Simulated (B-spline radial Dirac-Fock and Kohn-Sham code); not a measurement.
Sg⁹⁴⁺: scattering cross sections and density moments

System: Sg⁹⁴⁺, [Ne] 3s2 (predicted ground configuration).

These are calculated numbers from a radial finite-basis atomic code; the model is Dirac-Fock densities.

| Quantity | Value |
| --- | --- |
| Sum of ⟨r⟩ | 0.5872 bohr |
| Sum of ⟨r²⟩ | 0.04697 bohr² |
| Sum of ⟨1/r⟩ | 640.53 per bohr |
| Langevin diamagnetic susceptibility | -0.0372 × 10⁻⁶ cm³/mol |
| Lamb shielding (α²/3)Σ⟨1/r⟩ | 11370 ppm |

Coherent scattering is the Thomson cross section weighted by f₀², without anomalous dispersion; incoherent scattering is Klein-Nishina weighted by S. The Lamb formula is the non-relativistic shielding expression. Electron correlation is left out. A dash stands where the photon energy is too low for the impulse approximation behind that column.

```tsv
hν (keV)	coherent (b)	incoherent (b)	incoherent per electron (b)
2	95.72	–	–
5	95.35	–	–
8.0478	94.65	–	–
17.4793	90.64	–	–
20	89.17	–	–
200	15.49	2.964	0.247
500	3.691	2.862	0.239
1000	1.086	2.324	0.194
```

Incoherent scattering overtakes coherent scattering between 500 and 1000 keV.
